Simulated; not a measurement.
The gradient vanishes at this geometry of WH4.

```xyz
5

W     -0.0003     0.0001     0.0003
H      1.6372    -0.0088     0.4719
H     -0.3272     1.4177    -0.8871
H     -0.9914    -0.0454     1.3860
H     -0.3182    -1.3635    -0.9710
```
Charge 0, spin multiplicity 3.

### Question
Is this stationary point a minimum or a saddle point for PBE0/def2-TZVP with def2 ECPs, unrestricted? Give the evidence from the Hessian.

### Answer
Minimum. Modes (cm⁻¹): 587, 587, 588, 692, 692, 1983 (the lowest ones). No other multiplicity that converged ends lower. At this point <S²> = 2.02. Spin–orbit coupling is left out, which matters for heavy atoms.
